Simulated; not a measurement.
Reactions of C2H6FGaS (`C[CH2][Ga]([F])[SH]`).

Computed with an electronic-structure code on PBE0-D4/def2-TZVP structures; ΔE is electronic, products minus reactants. CCSD(T)/CBS adds triple-zeta CCSD(T) − MP2 to the extrapolated MP2 energy (def2 sets, frozen cores). Elements past krypton have def2 core potentials. For Ga, Sb, Sn outer-core shells are correlated without core-valence functions, which leaves a few kJ/mol of doubt a bond. Scalar relativity is left out up to krypton. Each species was taken in one conformer, which may not be the lowest.

Order these by ΔE at CCSD(T)/CBS, lowest first. (An estimate is asked.)
A. `C[CH2][Ga]([F])[SH]` + `[CH3][SbH][OH]` → `CC[O][SbH][CH3]` + `[F][GaH][SH]`
B. `C[CH2][Ga]([F])[SH]` + `CCO` → `CCOCC` + `[F][GaH][SH]`
C. `C[CH2][Ga]([F])[SH]` + `CNB[SiH3]` → `CN(C)B[SiH3]` + `[CH3][Ga]([F])[SH]`
D. `C[CH2][Ga]([F])[SH]` + `[OH][SnH]([OH])[OH]` → `C[O][SnH]([OH])[OH]` + `[CH3][Ga]([F])[SH]`

C (+0.14 eV), D (+0.51 eV), B (+0.67 eV), A (+0.78 eV).

Largest T1 diagnostic: 0.014, for `[OH][SnH]([OH])[OH]`.

Wall-clock times of runs on species here: PBE0-D4/def2-TZVP vibrational analysis (9 runs), 63 s to 3.8 min each. They ran on 2 to 4 threads of various Arm Neoverse and Intel Xeon processors (where recorded). Some shared hosts; development build.
